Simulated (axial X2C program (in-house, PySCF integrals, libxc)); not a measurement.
**RaSi⁺: from the spin-free to the two-component result**

All values were computed with an in-house relativistic program for diatomic molecules. Spin-free means the one-electron spin-free X2C Hamiltonian; two-component (2c) means X2C with spin–orbit coupling and atomic mean-field two-electron Coulomb and Gaunt terms, so the difference of the two also holds small scalar two-electron terms. Basis: Ra dyall-cv3z [15s17p11d7f1g], Si dyall-v3z [8s7p2d1f] (cores contracted in-house); Gaussian nuclei, density fitting, unrestricted open shells. Masses: Ra 226.025 u, Si 27.977 u.

Spin-free state: M_S = 3/2, Λ = 0 (beyond evenly filled blocks: σα, π+α, π-α); fragments Ra+ + Si.

```json
{"level": "PBE0", "Re (Å)": "3.007", "ωe (cm⁻¹)": "240.9", "De (eV)": "1.646", "μ (D)": "-5.26"}
{"level": "HF", "Re (Å)": "3.095", "ωe (cm⁻¹)": "235.0", "De (eV)": "0.908", "μ (D)": "-7.54"}
{"level": "MP2", "Re (Å)": "3.026", "ωe (cm⁻¹)": "244.5", "De (eV)": "1.345", "μ (D)": "n/a"}
{"level": "CCSD", "Re (Å)": "3.041", "ωe (cm⁻¹)": "240.6", "De (eV)": "1.272", "μ (D)": "n/a"}
{"level": "CCSD(T)", "Re (Å)": "3.039", "ωe (cm⁻¹)": "240.2", "De (eV)": "1.320", "μ (D)": "n/a"}
{"level": "LDA", "Re (Å)": "2.988", "ωe (cm⁻¹)": "237.0", "De (eV)": "1.869", "μ (D)": "-4.13"}
```

Correlated methods: 13 electrons correlated (number of frozen shells: Ra 5 s, 4 p, 3 d, 1 f; Si 2 s, 1 p), 273 virtual spin orbitals or spinors in MP2, 89 natural virtuals in coupled cluster.

Dipoles are positive if Si is the positive end and refer to the centre of mass.

Two-component determinant lowest at the distance of the search:

Ω = 3/2 (⟨Sz⟩ = 1.50, ⟨Lz⟩ = 0.00 at HF); fragments Ra+ + Si.

```json
{"level": "PBE0", "Re (Å)": "3.002", "ωe (cm⁻¹)": "241.9", "De (eV)": "1.659", "μ (D)": "-5.19"}
{"level": "HF", "Re (Å)": "3.090", "ωe (cm⁻¹)": "235.7", "De (eV)": "0.909", "μ (D)": "-7.45"}
{"level": "MP2", "Re (Å)": "3.023", "ωe (cm⁻¹)": "245.2", "De (eV)": "1.366", "μ (D)": "n/a"}
{"level": "CCSD", "Re (Å)": "3.037", "ωe (cm⁻¹)": "241.3", "De (eV)": "1.283", "μ (D)": "n/a"}
{"level": "CCSD(T)", "Re (Å)": "3.035", "ωe (cm⁻¹)": "240.9", "De (eV)": "1.333", "μ (D)": "n/a"}
{"level": "LDA", "Re (Å)": "2.982", "ωe (cm⁻¹)": "237.9", "De (eV)": "1.899", "μ (D)": "-4.08"}
```

**Question.** From the two tables, how do the constants change at the CCSD(T) level (2c against spin-free)?

**Answer.** At the CCSD(T) level Re drops by 0.004 Å and ωe goes up by 0.7 cm⁻¹; De is not compared, since the atomic limits differ or miss part of their spin–orbit lowering.

One determinant describes the state; a PBE0 search over occupations chose it and may have missed a lower one. Dissociation energies refer to the lowest single-determinant-based atoms at the same level and basis. Density functionals use the spin component along the axis (collinear). Coupled cluster ran in a truncated set of natural virtual spinors; the MP2 energy of the rest was added. (T) has no such correction and the atoms are truncated less, which lowers De at CCSD(T) by a hundredth of an eV or more. The 2c atoms are single determinants rather than J levels; their spin–orbit lowering is only partly caught, and De is too large by that part. This holds for PBE0, MP2, CCSD, CCSD(T), LDA. Other states lie close and PBE0, whose exact exchange favours high spin, may order them wrongly; the determinant shown need not be the ground state. The nearest other spin-free determinant of the search, M_S = 1/2, Λ = 0, lies 0.48 eV up at the distance of the search. Without a current term, density functionals place determinants with orbital angular momentum somewhat too high. With several unpaired electrons one determinant need not be a pure state. Some points did not converge and are left out. This is the top spin component of a Σ state; components of lower Ω are not single determinants and can lie lower. The stretched end of a curve changes character and is left out.

Time and hardware: 10 timed runs behind this (inputs of 2 atoms) took 3.2 to 72 s of wall time each (median 12 s), on one thread of Arm Neoverse V1. The hosts were shared, so the times are rough.
